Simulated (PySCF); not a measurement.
Cl₂F₄Ga₂, neutral, multiplicity 1. Atoms are numbered in the order given.

```xyz
8

Ga     0.0000     0.0000     1.6092
Ga     0.0000     0.0000    -1.6092
Cl     0.0000     1.6645     0.0000
F      1.5236     0.0000     2.4344
F     -1.5236     0.0000     2.4344
Cl     0.0000    -1.6645     0.0000
F      1.5236     0.0000    -2.4344
F     -1.5236     0.0000    -2.4344
```
Charge 0, spin multiplicity 1.

Geometry: PBE0-D3(BJ)/def2-SVP. The isomer is the one that the SMILES or the coordinates give; other isomers of the formula were not compared.

All values below come from r2SCAN/def2-TZVP in PySCF.

Symmetry labels are those of the subgroup D2h that the program uses (full group D2h).

Computed valence orbital energies around the gap with their symmetry:
```
orbital  symmetry  energy (eV)
-------  --------  -----------
HOMO−7         Ag       -10.20
HOMO−6         Au       -10.18
HOMO−5        B2u       -10.11
HOMO−4        B1u       -10.11
HOMO−3        B2g       -10.08
HOMO−2        B3g       -10.06
HOMO−1        B3u        -9.91
HOMO          B1g        -9.83
LUMO           Ag        -2.88
LUMO+1        B1u        -2.73
LUMO+2        B2u        -0.73
LUMO+3         Ag         0.13
```
